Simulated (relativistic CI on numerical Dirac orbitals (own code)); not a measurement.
## Level scheme of Fl92+

Calculated at this level of theory: Dirac-Coulomb-Breit CI, KLI orbitals optimised for each configuration, model QED, unscaled Slater integrals (own radial code, finite nucleus).

CI space (outside the closed core [Ne]): 3s2 3p6 3d4, 3s2 3p5 3d5, 3s2 3p4 3d6, 3s 3p6 3d5, 3p6 3d6, 3s2 3p6 3d3 4s, 3s 3p5 3d6, 3s2 3p6 3d3 4p, 3s2 3p6 3d3 4d, 3s2 3p5 3d4 4s, 3s2 3p6 3d3 4f, 3s2 3p6 3d2 4s2, 3s2 3p6 3d2 4s 4p, 3s2 3p6 3d2 4s 4d, 3s2 3p6 3d3 5s, 3s2 3p5 3d3 4s2. Levels of other configurations are missing.

The lowest level is 3s2 3p6 3d4 3P_0, with 62 % of that term; Hund's rules for 3s2 3p6 3d4 give 5D with J = 0, of which the calculation keeps J, while another term leads.

```tsv
No.	Configuration	Term	J	E (eV)	%	Next component (%)	Lifetime (s)
1	3s2 3p6 3d4	3P	0	0.00	62	21 5D	
2	3s2 3p6 3d4	5D	1	531.14	50	50 3P	5.94e-10
3	3s2 3p6 3d4	1G	4	546.82	28	27 3F	
4	3s2 3p6 3d4	1D	2	558.50	23	21 3D	5.51e-07
5	3s2 3p6 3d4	3F	3	563.24	33	20 3G	7.11e-05
6	3s2 3p6 3d4	5D	2	1075.00	63	16 3P	3.76e-10
7	3s2 3p6 3d4	5D	0	1077.86	68	26 1S	3.02e-10
8	3s2 3p6 3d4	3H	4	1078.74	41	29 5D	5.92e-10
9	3s2 3p5 3d5	3F°	4	1083.35	32	23 5D°	1.57e-11
10	3s2 3p6 3d4	5D	3	1084.70	45	22 3G	6.00e-10
11	3s2 3p6 3d4	3H	5	1085.03	65	35 3G	1.30e-09
12	3s2 3p6 3d4	1I	6	1086.90	58	42 3H	2.01e-06
13	3s2 3p5 3d5	3P°	2	1094.06	23	19 3D°	1.48e-11
14	3s2 3p6 3d4	3F	3	1101.65	43	28 3G	1.01e-09
15	3s2 3p6 3d4	3D	1	1102.13	49	36 3P	7.11e-10
16	3s2 3p6 3d4	3G	4	1102.14	47	44 1G	3.68e-09
17	3s2 3p6 3d4	3F	2	1108.17	34	29 3P	2.14e-09
18	3s2 3p5 3d5	3D°	3	1111.90	30	16 3F°	1.41e-11
19	3s2 3p6 3d4	3F	2	1131.94	58	25 3P	7.26e-10
20	3s2 3p6 3d4	3F	4	1140.17	64	31 1G	2.55e-09
21	3s2 3p5 3d5	3D°	1	1163.28	32	22 3P°	8.41e-14
22	3s2 3p6 3d4	1D	2	1167.89	59	21 3P	1.94e-08
23	3s2 3p6 3d4	1S	0	1202.64	66	34 3P	5.78e-09
24	3s2 3p5 3d5	7P°	4	1604.42	28	27 5D°	9.11e-12
25	3s2 3p5 3d5	3H°	6	1616.65	41	26 5G°	1.88e-11
26	3s2 3p5 3d5	3F°	3	1617.61	22	18 5P°	9.47e-12
27	3s2 3p5 3d5	5F°	5	1617.99	29	27 3G°	1.48e-11
28	3s2 3p5 3d5	3I°	7	1620.80	49	27 5H°	3.46e-11
29	3s2 3p5 3d5	3F°	2	1623.29	23	18 5P°	2.09e-12
30	3s2 3p6 3d4	5D	4	1625.51	45	24 3H	3.31e-10
31	3s2 3p6 3d4	5D	3	1628.62	42	37 3F	3.01e-10
32	3s2 3p5 3d5	3P°	1	1628.78	28	25 3D°	1.04e-11
33	3s2 3p5 3d5	3F°	4	1629.06	34	19 1G°	1.11e-11
34	3s2 3p5 3d5	3F°	3	1632.45	21	19 5D°	2.97e-12
35	3s2 3p6 3d4	3H	6	1634.12	58	42 1I	7.45e-10
36	3s2 3p6 3d4	3G	5	1636.20	65	35 3H	5.91e-10
37	3s2 3p6 3d4	3D	1	1638.90	38	31 5D	2.62e-10
38	3s2 3p5 3d5	3H°	6	1642.01	45	22 1I°	3.23e-11
39	3s2 3p5 3d5	3F°	4	1645.64	43	16 5F°	1.19e-12
40	3s2 3p5 3d5	3P°	2	1648.27	22	14 3D°	5.18e-13
41	3s2 3p5 3d5	3G°	5	1648.56	35	24 3H°	1.40e-12
42	3s2 3p5 3d5	3D°	3	1650.30	32	25 3F°	1.32e-12
43	3s2 3p5 3d5	3G°	4	1651.03	25	23 3F°	1.23e-11
44	3s2 3p5 3d5	3G°	5	1653.59	41	25 3H°	5.18e-13
45	3s2 3p6 3d4	3F	2	1653.81	45	33 3P	4.15e-10
46	3s2 3p6 3d4	3D	3	1655.76	36	28 1F	5.48e-10
47	3s2 3p5 3d5	3D°	2	1660.75	32	23 3F°	5.20e-13
48	3s2 3p5 3d5	3D°	1	1665.25	36	25 1P°	4.99e-12
49	3s2 3p6 3d4	1S	0	1669.63	57	38 3P	7.18e-10
50	3s2 3p5 3d5	3F°	2	1674.15	23	20 1D°	9.48e-13
51	3s2 3p6 3d4	1G	4	1682.10	57	25 3F	6.86e-10
52	3s2 3p5 3d5	1F°	3	1682.51	18	18 3G°	2.19e-13
53	3s2 3p5 3d5	3G°	5	1683.69	39	26 1H°	3.66e-13
54	3s2 3p6 3d4	3F	3	1685.01	62	33 1F	6.00e-10
55	3s2 3p6 3d4	3P	1	1687.70	83	14 3D	4.50e-10
56	3s2 3p6 3d4	1D	2	1689.81	45	27 3P	6.75e-10
57	3s2 3p5 3d5	3P°	0	1692.41	57	43 5D°	8.69e-14
58	3s2 3p5 3d5	3F°	4	1693.24	31	31 3G°	2.12e-13
59	3s2 3p5 3d5	3D°	2	1694.43	37	23 3P°	1.32e-12
60	3s2 3p5 3d5	3D°	1	1702.00	24	22 5P°	7.43e-14
61	3s2 3p5 3d5	3P°	1	1713.15	40	29 3D°	1.92e-12
62	3s2 3p5 3d5	3F°	3	1714.71	37	29 1F°	8.67e-13
63	3s2 3p5 3d5	3F°	3	1715.48	26	21 3G°	8.13e-14
64	3s2 3p5 3d5	1G°	4	1717.80	28	25 3H°	6.98e-14
65	3s2 3p5 3d5	3D°	2	1719.79	30	18 1D°	7.68e-14
66	3s2 3p5 3d5	3P°	0	1720.03	77	16 5D°	4.00e-12
67	3s2 3p5 3d5	3F°	3	1729.26	29	23 1F°	8.09e-14
68	3s2 3p5 3d5	3D°	1	1732.75	27	21 3P°	7.53e-14
69	3s2 3p5 3d5	3D°	2	1735.74	31	26 3F°	7.89e-14
70	3s2 3p5 3d5	7P°	4	2140.96	39	23 3F°	6.57e-12
```

Energies count from the lowest computed level; ° marks odd parity; lifetimes are radiative, by E1, M1, E2, M2 decay to levels of this space only; some are left blank where a channel outside the calculation adds to the decay or the decay crosses a small, uncertain gap.

The mean weight of the leading LS term, summed over parents, in these 70 levels is 41 %, and that of the leading jj configuration (from the same eigenvectors) 100 %, so jj coupling describes them better and the LS labels are nominal.

At this charge energies of transitions that change n are usually good to better than 1 %, and those within a shell (Δn = 0) to a few per cent.

LS names give the leading component of a level, which can be under half, so a name can repeat, a term be missing and a line seem to break the LS rules.

Run time: the calculation behind this took 1.9 s of wall time on one thread (processor not recorded).
